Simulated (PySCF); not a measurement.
Ge(H)2(Et)(OH) (C₂H₈GeO), SMILES C[CH2][GeH2][OH].

Geometry optimised at PBE-D3(BJ)/def2-SVP. The structure was generated by enumeration, and PubChem lists no compound with its InChIKey, so it may never have been made. One conformer was computed; it need not be the lowest.

Two levels are set side by side: PBE/def2-TZVP (PySCF) and PBE0/def2-TZVP (PySCF). Same geometry, gas phase. Differences are taken from unrounded values.

```json
[
 {"quantity": "orbital gap (eV)", "PBE0": "8.16"},
 {"quantity": "highest occupied level (eV)", "PBE0": "-7.84"},
 {"quantity": "lowest empty level (eV)", "PBE0": "0.32"},
 {"quantity": "dipole moment (D)", "PBE0": "1.94"},
 {"quantity": "mean polarisability (bohr³)", "PBE0": "59.5"}
]
```

Question: What does PBE give, and how far is it from PBE0? (The exact figures need the calculation; the answer reports its results.)

Answer: 
| quantity | PBE | PBE minus PBE0 |
|---|---|---|
| orbital gap (eV) | 5.84 | -2.32 |
| highest occupied level (eV) | -6.42 | 1.43 |
| lowest empty level (eV) | -0.57 | -0.89 |
| dipole moment (D) | 1.84 | -0.10 |
| mean polarisability (bohr³) | 61.7 | 2.2 |

Without exact exchange PBE keeps part of each electron's self-repulsion, which lifts occupied levels and narrows the gap. PBE's more diffuse valence density responds more strongly to a field. Differences between two approximate levels are no errors against the true value.

Rough cost on one machine, each run with all the roots and properties that it gave: PBE0 against PBE within a factor of 2.
